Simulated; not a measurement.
Coupled-cluster diagnostics for the cluster Na₄H₅.

Geometry of the doublet (PBE-D4/def2-SVP):

```xyz
9

Na    0.557   -2.716   -1.331
Na   -1.485    2.024    1.215
Na    2.319    2.152    0.427
Na   -2.674   -1.198    0.095
H    -1.366   -2.475   -0.765
H     2.723   -0.141   -0.674
H     2.417   -0.858   -0.933
H     0.445    2.585    1.019
H    -2.936    0.628    0.947
```

Correlated methods freeze 4 core orbitals; core or outer-core shells of Na are correlated, in sets that lack core-valence functions. In the doublet, H6 and H7 lie 0.82 Å apart (atoms count from 1), so H2 has formed as a molecule. Another isomer (doublet) lies 0.61 eV lower at PBE0-D4/def2-TZVP; other spin states weren't run for this one.

(1) Estimate the CCSD(T) correlation energy, the shares of MP2 and (T), T1 and the reference's ⟨S²⟩ for: charge 0, doublet, own geometry in def2-SVP; and the rough time on 4 threads of Arm Neoverse V1 on a shared host.

## Answers

(1) 
| state | basis | correlation (eV) | MP2 share (%) | (T) share (%) | T1 | ⟨S²⟩ (pure) | wall time | remarks |
| --- | --- | --- | --- | --- | --- | --- | --- | --- |
| charge 0, doublet, own geometry | def2-SVP | -3.620 | 75.9 | 0.7 | 0.007 | 0.75 (0.75) | 20 s | flagged by the program |
Customary marks for T1 are 0.02 (closed shells), 0.045 (open shells) and about 0.05 (3d metals). T1 stays under 0.02 throughout.
